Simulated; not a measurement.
Compare A (`COB[SiH2][SiH3]`) with its isomer B (`CBO[SiH2][SiH3]`).

Calculated with an electronic-structure code (gas phase, PBE0-D4/def2-TZVP geometries, no zero-point term in ΔE). CBS: MP2 limit from def2 TZ/QZ plus the TZ coupled-cluster correction, frozen cores. Functionals use def2-TZVPP. B3LYP here is the variant with VWN-RPA as its local correlation; programs differ in this. One conformer a species, not always the lowest.

A:

```xyz
14

C    -2.675   -0.944   -0.481
O    -1.552   -0.085   -0.553
B    -0.763    0.160    0.503
Si    0.856    1.344    0.247
Si    2.737   -0.025   -0.044
H    -2.538   -1.759   -1.194
H    -3.566   -0.379   -0.759
H    -2.794   -1.351    0.527
H    -1.013   -0.367    1.559
H     0.744    2.243   -0.936
H     1.103    2.184    1.455
H     2.923   -0.906    1.142
H     3.976    0.779   -0.227
H     2.562   -0.894   -1.240
```

B:

```xyz
14

C    -0.8182   -0.9965   -1.6221
B     0.1555   -1.7242   -0.6363
O     0.4266   -1.2828    0.6167
Si   -0.0889    0.0130    1.5159
Si    0.8484    2.0124    0.7297
H    -1.3359   -0.1241   -1.2160
H    -1.5687   -1.7015   -1.9956
H    -0.2573   -0.6777   -2.5090
H     0.7253   -2.7294   -0.9725
H    -1.5759    0.1008    1.4921
H     0.3402   -0.2490    2.9128
H     0.4095    2.2800   -0.6669
H     2.3338    1.9393    0.7563
H     0.4055    3.1398    1.5951
```

(1) Which is lower in electronic energy at CCSD(T)/CBS, and by how much? (Estimate.)

(2) Give E(B) − E(A) in kcal/mol with PBE0-D4, HF/def2-TZVPP, B3LYP-D4, B3LYP, CCSD(T)/def2-TZVPP, MP2/def2-TZVPP, ωB97M-V. (Best estimate.)

Largest T1 diagnostic: 0.015.

## Answers

(1) Computed: B, by 45.0 kcal/mol.

(2) The program gave: PBE0-D4 -41.9, HF/def2-TZVPP -47.7, B3LYP-D4 -44.1, B3LYP -43.0, CCSD(T)/def2-TZVPP -43.9, MP2/def2-TZVPP -46.7, ωB97M-V -45.3. None reverses the order clearly.

In def2-TZVPP, CCSD(T) changes the Hartree–Fock value by +3.8 kcal/mol (the triples alone add +0.8 kcal/mol) and MP2 changes it by +1.0 kcal/mol. The D4 term adds −1.1 kcal/mol with B3LYP and −0.6 kcal/mol with PBE0; it sums over pairs of atoms, weighted by their polarisabilities, and B3LYP, whose exchange is more repulsive, gets the larger term.

Wall times of runs on species here (14 atoms): PBE0-D4/def2-TZVPP single point (2 runs), 4.1 to 5.5 s each; B3LYP-D4/def2-TZVPP single point (2 runs), 6.5 to 8.5 s each; B97M-V/def2-TZVPP single point, 14 s; PBE0-D4/def2-TZVP relaxation (2 runs), 29 s to 3.9 min each; PBE0-D4/def2-TZVP vibrational analysis, 4.1 min; CCSD(T)/def2-TZVPP single point (2 runs), 16 to 18 min each. They ran on 4 threads of Arm Neoverse V1 or Arm Neoverse V2. The hosts were shared with other jobs. The program was a development build.
